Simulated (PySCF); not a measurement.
Isomers of C5H11F3Si2, mass 184.035 u with the commonest isotopes. Level of theory: PBE0/pcSseg-1 in PySCF (dipole) on a GFN2-xTB geometry, gas phase. One conformer each, none proved a minimum here; rigid rotors.

Question: Order these by rotational constant B, largest first.
A. `[CH3:1][Si@@H:2]1[SiH2:3][CH2:4][CH2:5][C@@H:6]1[C:7]([F:8])([F:9])[F:10]` with C1–Si2–Si3–C4 -115°, Si2–Si3–C4–C5 27°, Si3–C4–C5–C6 -52°, C4–C5–C6–C7 178°
B. `[CH2:1]=[CH:2][CH2:3][CH2:4][SiH2:5][SiH2:6][C:7]([F:8])([F:9])[F:10]` with C1–C2–C3–C4 122°, C2–C3–C4–Si5 -178°, C3–C4–Si5–Si6 -176°, C4–Si5–Si6–C7 -166°
C. `[F:1][CH2:2]/[CH:3]=[CH:4]\[SiH2:5][C@H:6]([SiH3:7])[CH:8]([F:9])[F:10]` with F1–C2–C3–C4 -6°, C3–C4–Si5–C6 75°, C4–Si5–C6–Si7 170°, Si5–C6–C8–F9 62°

Answer: A (724.3 MHz), C (569.6 MHz), B (284.0 MHz).

Question: Order these by rotational constant A, largest first.
A. `[F:1][CH2:2]/[CH:3]=[CH:4]\[SiH2:5][C@H:6]([SiH3:7])[CH:8]([F:9])[F:10]` with F1–C2–C3–C4 -6°, C3–C4–Si5–C6 75°, C4–Si5–C6–Si7 170°, Si5–C6–C8–F9 62°
B. `[CH2:1]=[CH:2][CH2:3][CH2:4][SiH2:5][SiH2:6][C:7]([F:8])([F:9])[F:10]` with C1–C2–C3–C4 122°, C2–C3–C4–Si5 -178°, C3–C4–Si5–Si6 -176°, C4–Si5–Si6–C7 -166°
C. `[CH3:1][Si@@H:2]1[SiH2:3][CH2:4][CH2:5][C@@H:6]1[C:7]([F:8])([F:9])[F:10]` with C1–Si2–Si3–C4 -115°, Si2–Si3–C4–C5 27°, Si3–C4–C5–C6 -52°, C4–C5–C6–C7 178°

Answer: B (2997 MHz), C (1504 MHz), A (1355 MHz).

Question: Order these by dipole moment, smallest first.
A. `[CH3:1][Si@@H:2]1[SiH2:3][CH2:4][CH2:5][C@@H:6]1[C:7]([F:8])([F:9])[F:10]` with C1–Si2–Si3–C4 -115°, Si2–Si3–C4–C5 27°, Si3–C4–C5–C6 -52°, C4–C5–C6–C7 178°
B. `[CH2:1]=[CH:2][CH2:3][CH2:4][SiH2:5][SiH2:6][C:7]([F:8])([F:9])[F:10]` with C1–C2–C3–C4 122°, C2–C3–C4–Si5 -178°, C3–C4–Si5–Si6 -176°, C4–Si5–Si6–C7 -166°
C. `[F:1][CH2:2]/[CH:3]=[CH:4]\[SiH2:5][C@H:6]([SiH3:7])[CH:8]([F:9])[F:10]` with F1–C2–C3–C4 -6°, C3–C4–Si5–C6 75°, C4–Si5–C6–Si7 170°, Si5–C6–C8–F9 62°

Answer: A (2.24 D), B (3.33 D), C (4.11 D).

| SMILES | point group | Ia (u·Å²) | Ib (u·Å²) | Ic (u·Å²) | κ | μa (D) | μb (D) | μc (D) |
| --- | --- | --- | --- | --- | --- | --- | --- | --- |
| C=CCC[SiH2][SiH2]C(F)(F)F | C1 | 168.60 | 1779.34 | 1806.96 | -1.00 | 3.06 | 1.25 | 0.37 |
| C[Si@@H]1[SiH2]CC[C@@H]1C(F)(F)F | C1 | 336.04 | 697.71 | 878.48 | -0.68 | 2.23 | 0.23 | 0.08 |
| FC/C=C\[SiH2][C@H]([SiH3])C(F)F | C1 | 373.08 | 887.30 | 960.93 | -0.89 | 4.03 | 0.46 | 0.64 |

Run times: 3 timed runs behind this (PBE0/pcSseg-1 NMR shielding; inputs of 21 atoms) took 98 s to 2.3 min of wall time each, on one thread of AMD EPYC or Arm Neoverse N1. The hosts were shared, so the times are rough.
